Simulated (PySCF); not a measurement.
Spinor energies of Md⁶⁶⁺ (mendelevium, charge +66)

Start: [Ar] 3d10 4s2 4p5; 4p1/2 filled at m_j = -1/2, +1/2; 4p3/2 filled at m_j = -1/2, +1/2, +3/2. Calculated with PySCF 2.14 in an uncontracted even-tempered set (15 s from 13 bohr⁻², ratio 2.8; 14 p from 17 bohr⁻², ratio 2.8; 9 d from 29 bohr⁻², ratio 2.8; 4 f from 71 bohr⁻², ratio 3): generalised Hartree-Fock with the X2C-1e Hamiltonian and a Gaussian nucleus; spin-orbit coupling (SO) screened by Boettger's factors.

| spinor shell | electrons | ε, screened SO (eV) | weight of nominal j (screened SO) | rms radius, screened SO (bohr) |
| --- | --- | --- | --- | --- |
| 1s1/2 | 2 | -150607.7 | 1.000 | 0.0131 |
| 2s1/2 | 2 | -32755.2 | 1.000 | 0.0533 |
| 2p1/2 | 2 | -31820.1 | 1.000 | 0.0442 |
| 2p3/2 | 4 | -25653.9 | 1.000 | 0.0550 |
| 3s1/2 | 2 | -11499.8 | 1.000 | 0.135 |
| 3p1/2 | 2 | -11089.2 | 1.000 | 0.128 |
| 3p3/2 | 4 | -9560.5 | 1.000 | 0.147 |
| 3d3/2 | 4 | -8955.4 | 1.000 | 0.126 |
| 3d5/2 | 6 | -8660.0 | 1.000 | 0.131 |
| 4s1/2 | 2 | -5477.8 | 1.000 | 0.283 |
| 4p1/2 | 2 | -5304.9 | 1.000 | 0.273 |
| 4p3/2 | 3 | -4795.1 | 1.000 | 0.296 |

```csv
quantity,screened SO
E (hartree),-31945.97519
M_J,3/2
⟨J²⟩,3.750
⟨L²⟩,2.284
⟨S²⟩,1.035
```

Each row is a mean over spinors that exchange with the open shell spreads, by up to 19.111 eV (4s1/2).

Breit and QED terms are absent; they matter most for the inner s and p1/2 levels.

Densities and radii are taken from the X2C orbitals without a picture-change correction, which distorts them close to the nucleus.

Timing: the PySCF run behind this needed 10 s of wall time on one thread of Arm Neoverse V1. The host was shared, so the time is rough. Work shared with other runs, such as the integrals, isn't counted.
